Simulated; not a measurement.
Task: The mean radii <r> (bohr) of the occupied orbitals of an atom or ion are listed with their occupations. Calculated with a radial shooting solver on a logarithmic mesh with Libxc functionals: scalar-relativistic Kohn-Sham, OLYP, spin-polarised, spherical densities, finite nucleus; Fermi nuclear charge, rms radius of each element as measured or else 0.836 A^(1/3) + 0.57 fm.

| orbital | occ. | <r> |
|---|---|---|
| 1s up | 1 | 0.01554 |
| 1s down | 1 | 0.01554 |
| 2s up | 1 | 0.06539 |
| 2s down | 1 | 0.06539 |
| 2p up | 3 | 0.05967 |
| 2p down | 3 | 0.05967 |
| 3s up | 1 | 0.1687 |
| 3s down | 1 | 0.1687 |
| 3p up | 3 | 0.1711 |
| 3p down | 3 | 0.1710 |
| 3d up | 5 | 0.1551 |
| 3d down | 5 | 0.1551 |
| 4s up | 1 | 0.3700 |
| 4s down | 1 | 0.3700 |
| 4p up | 3 | 0.3952 |
| 4p down | 3 | 0.3952 |
| 4d up | 5 | 0.4139 |
| 4d down | 5 | 0.4138 |
| 4f up | 7 | 0.4281 |
| 4f down | 7 | 0.4278 |
| 5s up | 1 | 0.8069 |
| 5s down | 1 | 0.8064 |
| 5p up | 3 | 0.9150 |
| 5p down | 3 | 0.9142 |
| 5d up | 5 | 1.149 |
| 5d down | 4 | 1.145 |
| 6s up | 1 | 1.957 |
| 6s down | 1 | 1.954 |
| 6p up | 3 | 2.479 |
| 6p down | 1 | 2.569 |
| 7p up | 1 | 8.598 |

Name the element and its charge. Open shells, if any, are filled with parallel spins first.

Result: Z = 84, polonium, charge 0: Po in [Xe] 4f14 5d9 6s2 6p4 7p1. The 1s radius gives Z: for a bare nucleus <r> = (2 gamma + 1)/(2Z) with gamma = sqrt(1 - (Z/c)^2), 0.01536 bohr for Z = 84, and screening makes it slightly larger (0.01554 here). The occupations add up to 84, and the charge is Z minus that.

Timing: the run behind this took 0.38 s on one thread (processor not recorded).
